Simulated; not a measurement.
Consider the ligand exchange at the Sn–O bond: `C[O][Sn][S]C` + H–F → `C[S][Sn][F]` + CH₃OH.

Calculated with an electronic-structure code (gas phase, PBE0-D4/def2-TZVP geometries, no zero-point term in ΔE). CBS: MP2 limit from def2 TZ/QZ plus the TZ coupled-cluster correction, frozen cores. This one scheme is used for every species. Functionals use def2-TZVPP. B3LYP here is the variant with VWN-RPA as its local correlation; programs differ in this. Elements past krypton have def2 core potentials. For Sn outer-core shells are correlated without core-valence functions, which leaves a few kJ/mol of doubt a bond. Each species was taken in one conformer, which may not be the lowest.

`C[O][Sn][S]C`:

Z-matrix (Å, degrees):
```
C
O 1 1.400
H 1 1.097 2 113.0
H 1 1.096 2 109.4 3 120.1
H 1 1.097 2 110.8 3 -121.3
Sn 2 1.976 1 132.2 3 5.5
S 6 2.441 2 101.7 1 31.7
C 7 1.816 6 107.9 2 21.7
H 8 1.089 7 110.4 6 -103.8
H 8 1.088 7 111.6 6 18.1
H 8 1.090 7 107.3 6 137.4
```

H–F:

Cartesian coordinates in Å:
```
F 0.194 -0.200 0.366
H -0.194 0.200 -0.366
```

`C[S][Sn][F]`:

```xyz
7

C     0.778   -0.375    0.354
S     0.011    1.178    0.902
Sn   -1.936    1.441   -0.496
F    -1.670   -0.203   -1.522
H     0.206   -0.828   -0.455
H     1.790   -0.157    0.014
H     0.822   -1.055    1.203
```

CH₃OH:

Cartesian coordinates in Å:
```
C 0.187 -0.302 -0.019
O -0.289 0.956 -0.436
H 0.866 -0.660 -0.793
H -0.619 -1.038 0.094
H 0.746 -0.247 0.924
H -0.892 1.291 0.231
```

**Question.** Is it downhill or uphill in electronic energy at CCSD(T)/CBS, and by how much? (Estimate.)

**Answer.** The calculation gave: Downhill: ΔE = -11.5 kcal/mol.

**Question.** What do these levels give: revPBE-D4, PBE0-D4, BLYP, B3LYP, SCS-MP2/def2-QZVPP, CCSD/CBS(def2)? (Best estimate.)

**Answer.** Computed: revPBE-D4 -12.4, PBE0-D4 -13.2, BLYP -17.0, B3LYP -16.4, SCS-MP2/def2-QZVPP -11.8, CCSD/CBS(def2) -12.4 kcal/mol.

Largest T1 diagnostic among the species: 0.016.

From BLYP to BHLYP (50 % exact exchange), in def2-TZVPP and without D4, ΔE moves by +0.8 kcal/mol. At CCSD(T), def2-SVP lies −2.2 kcal/mol from the extrapolated value and def2-TZVPP +0.3 kcal/mol. The D4 term adds +3.0 kcal/mol with B3LYP and +1.7 kcal/mol with PBE0; it sums over pairs of atoms, weighted by their polarisabilities, and B3LYP, whose exchange is more repulsive, gets the larger term.

Wall times of runs on species here (2 to 11 atoms): revPBE-D4/def2-TZVPP single point (4 runs), 0.15 to 4.7 s each on 2 threads; PBE0-D4/def2-TZVPP single point (4 runs), 0.15 to 7 s each on 2 threads; CCSD(T)/def2-SVP single point (4 runs), 0.15 to 20 s each on 2 threads; PBE0-D4/def2-TZVP relaxation (4 runs), 0.76 to 37 s each on 2 threads, plus one NVIDIA H100 GPU for one of the runs; MP2/def2-QZVPP single point (2 runs), 3.8 to 21 s each on 2 threads, plus one NVIDIA H100 GPU for one of the runs; CCSD(T)/def2-QZVPP single point (2 runs), 0.75 to 87 s each on 2 threads. The processor wasn't recorded. Some GPUs were shared with other jobs. The program was a development build.
